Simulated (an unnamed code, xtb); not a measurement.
CH2BFI+: 3 structures ranked

3 gas-phase structures of CH2BFI+, found in a search over its isomers (lower ones may exist). Each was relaxed with GFN2-xTB:

A. `FB[CH+]I`, a singlet
B. `FC[B+]I`, a singlet
C. a singlet given by its coordinates

C (Å):

```yaml
atoms:
  - { symbol: C, position_ang: [-1.3471, 1.6663, 0.4596] }
  - { symbol: B, position_ang: [-2.3852, 0.7423, 1.0403] }
  - { symbol: F, position_ang: [-3.3636, 0.3755, 1.7302] }
  - { symbol: I, position_ang: [-1.0767, -0.3953, -0.3458] }
  - { symbol: H, position_ang: [-1.5761, 2.3602, -0.3486] }
  - { symbol: H, position_ang: [-0.4636, 1.9719, 1.0195] }
```

Close contacts (Å): C1–B2 1.51, C1–I4 2.23, B2–F3 1.25, B2–I4 2.22, C1–H5 1.09, C1–H6 1.09.

Question: Estimate their order in r2SCAN-D4/def2-SVP//GFN2-xTB energy at these geometries, lowest first.

Answer: Calculated order at r2SCAN-D4/def2-SVP//GFN2-xTB: C (0.0), A (146.6), B (173.1) kJ/mol.

Energies above the lowest of each column, in kJ/mol; the last columns are at r2SCAN-D4/def2-SVP geometries:

```
structure  GFN2-xTB  HF/STO-3G  r2SCAN-D4/def2-SVP//GFN2-xTB  r2SCAN-D4/def2-SVP  CCSD(T)/def2-TZVP
        C       0.0        0.0                           0.0                 0.0                0.0
        A     118.3      135.5                         146.6               143.0              123.5
        B      97.3      176.1                         173.1               170.0              159.5
```

Every level run on C puts it lowest or level with the lowest. Flexible structures stand in one conformer each, not always the lowest. Large T1 diagnostics make some coupled-cluster values less sure. Atoms past krypton carry core potentials in the def2 sets, without spin–orbit terms.

Programs: unnamed code, xtb 6.7.1.

Wall-clock times with 6 atoms in the input: unnamed code (15 runs), 0.46 s to 2 min each. They ran on one thread of Arm Neoverse V1. Each time covers all that its run computed. The hosts were shared, so the times are rough. The unnamed code was a development build.
